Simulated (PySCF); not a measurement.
Computed structure and properties of Eu(CH3)3

System: Eu(CH3)3 (singlet in the valence; each metal's 4f electrons, 6 of them, lie in its core potential, out of spins and levels); start: displaced along the imaginary mode (C3). Method: PySCF 2.14.0, RKS PBE, Eu lcecp-1-SVP with ECP52, C def2-SVP, H def2-SVP; non-relativistic Hamiltonian with scalar-relativistic core potentials where named; density fitting; no spin-orbit coupling.

Input of the relaxation:

```python
mol = gto.M(atom='''
Eu    -0.00000     0.00000    -0.03456
C      2.42833    -0.02290     0.11919
H      2.84783     0.39337    -0.84406
H      2.85778     0.63885     0.92297
H      2.90543    -1.03160     0.25000
C     -1.19433     2.11445     0.11919
H     -1.76458     2.26961    -0.84406
H     -1.98215     2.15549     0.92297
H     -0.55932     3.03198     0.25000
C     -1.23400    -2.09154     0.11919
H     -1.08325    -2.66297    -0.84406
H     -0.87563    -2.79433     0.92297
H     -2.34611    -2.00038     0.25000''',
    basis={'Eu': 'lcecp-1-SVP', 'C': 'def2-SVP', 'H': 'def2-SVP'},
    ecp={'Eu': 'lcecp-1-SVP'},
    charge=0, spin=0)
mf = dft.RKS(mol, xc='PBE')
mf.grids.atom_grid = (50, 194)  # f atoms: unpruned, at least (60, 302)
mf = mf.density_fit()  # fitting sets: Eu AutoAux, C def2-universal-JKFIT, H def2-universal-JKFIT
mf.conv_tol = 1e-08; mf.max_cycle = 55
mf.kernel(dm0)  # dm0: converged density of the start geometry
# quasi-Newton relaxation in Cartesian coordinates to a largest gradient under 0.00045 Eh/bohr, steps kept in the point group
```

Run from Python with OMP_NUM_THREADS=2; the lines above give its settings. Where DIIS fails, smearing, a level shift and second-order steps follow.
It took 2 min on 2 threads of Arm Neoverse V1 (shared host), from the converged density of the start.

Course of the relaxation:

```
step  energy above end (eV)  largest force component within the symmetry (eV/Å)
   0                 0.2360                                               0.251
   1                 0.2127                                               0.187
   2                 0.1820                                               0.204
   3                 0.1419                                               0.361
   4                 0.1225                                               0.348
   5                 0.0659                                               0.341
   6                 0.0443                                               0.333
   7                 0.0321                                               0.169
  14                 0.0009                                               0.045
  15                 0.0005                                               0.019
  16                 0.0003                                               0.019
  17                 0.0002                                               0.021
  18                 0.0001                                               0.013
  19                 0.0000                                               0.004
```
(The steps between are left out.)

Relaxed geometry (C3):

```xyz
13

Eu    0.0000    0.0000   -0.9541
C     2.1783   -0.0016    0.0447
H     2.9995    0.3318   -0.6336
H     2.1988    0.6851    0.9227
H     2.4602   -1.0122    0.4208
C    -1.0878    1.8873    0.0447
H    -1.7871    2.4317   -0.6336
H    -1.6927    1.5616    0.9227
H    -0.3535    2.6366    0.4208
C    -1.0906   -1.8857    0.0447
H    -1.2124   -2.7635   -0.6336
H    -0.5061   -2.2467    0.9227
H    -2.1066   -1.6245    0.4208
```

```
      contact      Å
 Eu1–C2 (CH3)  2.396
 Eu1–C6 (CH3)  2.396
Eu1–C10 (CH3)  2.396
```

On the finer grid (75, 302):

| Property | Result |
| --- | --- |
| HOMO | -4.94 eV |
| LUMO | -2.17 eV |
| Dipole about the centre of mass | 4.35 D |
| Set of Mulliken populations of Eu1 outside the core potential | s 2.50, p 6.18, d 1.42, f 0.03 |
| D3(BJ) dispersion energy (not in the energies) | -0.218 eV |

```json
{"atom": "Eu1", "Mulliken (e)": "0.87", "Löwdin (e)": "0.62", "spin (e)": "0.00"}
{"atom": "C2", "Mulliken (e)": "-0.46", "Löwdin (e)": "-0.36", "spin (e)": "0.00"}
{"atom": "H3", "Mulliken (e)": "0.04", "Löwdin (e)": "0.04", "spin (e)": "0.00"}
{"atom": "H4", "Mulliken (e)": "0.07", "Löwdin (e)": "0.05", "spin (e)": "0.00"}
{"atom": "H5", "Mulliken (e)": "0.06", "Löwdin (e)": "0.05", "spin (e)": "0.00"}
{"atom": "C6", "Mulliken (e)": "-0.46", "Löwdin (e)": "-0.36", "spin (e)": "0.00"}
{"atom": "H7", "Mulliken (e)": "0.04", "Löwdin (e)": "0.04", "spin (e)": "0.00"}
{"atom": "H8", "Mulliken (e)": "0.06", "Löwdin (e)": "0.05", "spin (e)": "0.00"}
{"atom": "H9", "Mulliken (e)": "0.06", "Löwdin (e)": "0.05", "spin (e)": "0.00"}
{"atom": "C10", "Mulliken (e)": "-0.46", "Löwdin (e)": "-0.36", "spin (e)": "0.00"}
{"atom": "H11", "Mulliken (e)": "0.04", "Löwdin (e)": "0.04", "spin (e)": "0.00"}
{"atom": "H12", "Mulliken (e)": "0.06", "Löwdin (e)": "0.05", "spin (e)": "0.00"}
{"atom": "H13", "Mulliken (e)": "0.06", "Löwdin (e)": "0.05", "spin (e)": "0.00"}
```

The 4f levels lie in the core potential and are missing. Their spin isn't counted.

On the grid (50, 194), as all that follows. Harmonic modes: 3 unstable but soft, so probably a saddle point, though modes this soft are near the noise (counted below −25 cm⁻¹); lowest -37 cm⁻¹ (negative: unstable), highest 3022 cm⁻¹, zero-point energy 2.602 eV.

Taking off one CH3 (charge -1, singlet; the rest: singlet) in vacuum, both parts rigid, costs 9.34 eV; the small basis without counterpoise inflates it. Most of it is the attraction of opposite charges; other ways to part are cheaper, and one spin state was tried for the rest.

Rigid scan of CH3 along the line from its metal:

| distance to C2 (Å) | energy (eV) |
| --- | --- |
| 2.10 | 0.551 |
| 2.20 | 0.215 |
| 2.30 | 0.047 |
| 2.40 | 0.000 |
| 2.50 | 0.037 |
| 2.60 | 0.131 |
| 2.80 | 0.422 |
| 3.10 | 0.955 |
| 3.50 | 1.641 |
| 4.00 | 2.333 |

One start shape was tried, so this needn't be the lowest isomer.

An lcecp potential fixes the number of 4f electrons, so in runs with it no electron can move into or out of that shell.
